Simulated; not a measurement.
A nudged elastic band was laid between two geometries of CH7AsSeSi (11 atoms, charge 0, multiplicity 1).

Method: RKS PBE0-D4/def2-SVP.

| Item | Value |
| --- | --- |
| movable images | 7 |
| climbing image | yes |
| spring | 5.0 eV/Å² |
| optimiser | quadratic models (default) |
| start path | through a guess of the saddle point |
| force threshold | 0.05 eV/Å |
| iteration limit | 43 |
| end points | relaxed |

Image 0:

```xyz
11
Properties=species:S:1:pos:R:3
C -1.242 1.163 -0.572
As -0.956 0.313 1.187
Si 1.281 -0.369 0.823
Se 1.725 -1.234 -1.256
H -0.805 0.579 -1.394
H -0.783 2.162 -0.552
H -2.323 1.281 -0.730
H -1.478 -1.069 0.796
H 1.666 -1.340 1.893
H 2.181 0.822 0.898
H 0.800 -2.364 -1.073
```

Image 8:

```xyz
11
Properties=species:S:1:pos:R:3
C -1.294 1.226 -0.542
As -0.988 0.448 1.250
Si 1.109 -0.543 0.793
Se 0.963 -1.819 -1.110
H -1.027 0.545 -1.361
H -0.693 2.143 -0.623
H -2.356 1.500 -0.620
H -1.719 -0.869 0.997
H 1.523 -1.365 1.971
H 2.128 0.532 0.590
H 2.419 -1.854 -1.325
```

**Question.** Which bonds break or form, and what moves?

**Answer.** No bond is made or broken. The dihedral H9–Si3–Se4–H11 goes from 61 to -78°.

**Question.** What energy profile does the band end with?

**Answer.** The forces met the threshold. The highest image is number 4 of 0 to 8, 0.077 eV above the first end and 0.033 eV above the last; the last end lies 0.043 eV above the first. A vibrational analysis at the climbing image gives one clearly imaginary mode, 139i cm⁻¹: a first-order saddle point.

| image | path coordinate (Å) | energy (eV) | dihedral H9–Si3–Se4–H11 (°) |
| --- | --- | --- | --- |
| 0 | 0.00 | 0.000 | 61 |
| 1 | 0.41 | 0.008 | 50 |
| 2 | 0.81 | 0.032 | 32 |
| 3 | 1.22 | 0.063 | 10 |
| 4 | 1.64 | 0.077 | -13 |
| 5 | 1.96 | 0.071 | -30 |
| 6 | 2.28 | 0.058 | -47 |
| 7 | 2.59 | 0.047 | -63 |
| 8 | 2.91 | 0.043 | -78 |

**Question.** What is the geometry of the highest image?

**Answer.** 
```xyz
11
Properties=species:S:1:pos:R:3
C -1.285 1.269 -0.554
As -1.018 0.400 1.204
Si 1.146 -0.439 0.753
Se 1.297 -1.360 -1.354
H -1.045 0.607 -1.398
H -0.657 2.170 -0.602
H -2.337 1.578 -0.631
H -1.664 -0.930 0.826
H 1.503 -1.498 1.744
H 2.116 0.690 0.888
H 2.009 -2.546 -0.855
```

**Question.** What are the harmonic wavenumbers there?

**Answer.** 139i, 56, 94, 146, 188, 332, 408, 429, 580, 605, 645, 679, 720, 801, 862, 917, 943, 1272, 1437, 1449, 2208, 2216, 2234, 2461, 3067, 3184, 3186 cm⁻¹.

Time of the run: 7.3 min on 2 threads of Arm Neoverse V1, on a shared host, peak memory 0.38 GiB.
